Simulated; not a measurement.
Species: Pb II. Configuration: [Hg] 6p1.

All-electron calculation, Dirac Kohn-Sham, LDA (Slater exchange, Perdew-Zunger correlation), spin-unpolarised, spherical densities, finite nucleus; open shells fill j = l - 1/2 first; Fermi nuclear charge, rms radius 5.5012 fm. Program: a radial shooting solver on a logarithmic mesh with Libxc functionals.

Energy parts (Ry):
| part | energy |
|---|---|
| total | -41822.3619 |
| kinetic | 48616.8649 |
| electron-nucleus | -105782.9736 |
| Hartree | 16100.9514 |
| exchange-correlation | -757.2046 |

Orbitals (lengths in bohr, moments of r in powers of bohr):
\begin{tabular}{lrrrrr}
orbital & occ. & eigenvalue (Ry) & <1/r> & <r^2> & small-component weight \\ \hline
1s1/2 & 2 & -6457.287 & 101.2 & 0.0003580 & 9.77e-02 \\
2s1/2 & 2 & -1154.610 & 25.02 & 0.005373 & 2.25e-02 \\
2p1/2 & 2 & -1109.700 & 25.00 & 0.003777 & 2.27e-02 \\
2p3/2 & 4 & -948.9619 & 19.96 & 0.004959 & 1.99e-02 \\
3s1/2 & 2 & -277.5147 & 9.176 & 0.03483 & 7.58e-03 \\
3p1/2 & 2 & -257.0709 & 9.095 & 0.03162 & 7.54e-03 \\
3p3/2 & 4 & -221.2164 & 7.776 & 0.03796 & 6.74e-03 \\
3d3/2 & 4 & -187.2766 & 7.679 & 0.02894 & 6.63e-03 \\
3d5/2 & 6 & -179.6390 & 7.385 & 0.03065 & 6.42e-03 \\
4s1/2 & 2 & -63.17570 & 3.901 & 0.1670 & 2.62e-03 \\
4p1/2 & 2 & -54.30643 & 3.794 & 0.1693 & 2.52e-03 \\
4p3/2 & 4 & -45.51093 & 3.334 & 0.2007 & 2.21e-03 \\
4d3/2 & 4 & -30.97911 & 3.139 & 0.2085 & 2.01e-03 \\
4d5/2 & 6 & -29.33701 & 3.036 & 0.2194 & 1.93e-03 \\
5s1/2 & 2 & -11.10737 & 1.624 & 0.8170 & 7.08e-04 \\
4f5/2 & 6 & -10.50243 & 2.696 & 0.2435 & 1.57e-03 \\
4f7/2 & 8 & -10.13229 & 2.656 & 0.2504 & 1.54e-03 \\
5p1/2 & 2 & -8.06464 & 1.501 & 0.9377 & 6.21e-04 \\
5p3/2 & 4 & -6.40509 & 1.331 & 1.139 & 5.22e-04 \\
5d3/2 & 4 & -2.20980 & 1.034 & 1.895 & 3.27e-04 \\
5d5/2 & 6 & -2.01810 & 0.9929 & 2.047 & 3.05e-04 \\
6s1/2 & 2 & -1.41002 & 0.5700 & 5.718 & 1.06e-04 \\
6p1/2 & 1 & -0.82763 & 0.4592 & 8.683 & 6.73e-05 \\
6p3/2 & 0 & -0.69001 & 0.4047 & 10.92 & 5.29e-05 \\
7s1/2 & 0 & -0.31037 & 0.2170 & 38.33 & 1.84e-05 \\
6d3/2 & 0 & -0.20517 & 0.2165 & 38.09 & 1.48e-05 \\
6d5/2 & 0 & -0.19918 & 0.2108 & 40.21 & 1.43e-05 \\
7p1/2 & 0 & -0.19708 & 0.1691 & 64.67 & 1.16e-05 \\
7p3/2 & 0 & -0.17625 & 0.1533 & 78.27 & 9.69e-06 \\
5f5/2 & 0 & -0.06833 & 0.07956 & 255.6 & 1.41e-06 \\
5f7/2 & 0 & -0.06832 & 0.07954 & 255.7 & 1.41e-06 \\
\end{tabular}

The highest occupied level is 6p1/2 at -11.260 eV. The density falls to 0.001 e/bohr^3 at r = 4.13 bohr. Summed over all electrons, <r^2> = 55.76 bohr^2, which gives a Langevin (diamagnetic) susceptibility term of -44.2 x 10^-6 cm^3/mol. For comparison, the ionisation energy in NIST's Atomic Spectra Database is 15.032 eV (measured). In exact Kohn-Sham theory the highest level is minus the ionisation energy, but local and semilocal functionals leave it too shallow, through self-interaction and a potential that decays too fast; potentials with the right tail come closer.

Beside tabulated values, note that spin-unpolarised runs miss the spin-polarisation part of the exchange energy of open shells.

The run behind this took 0.21 s of wall time on one thread (processor not recorded).
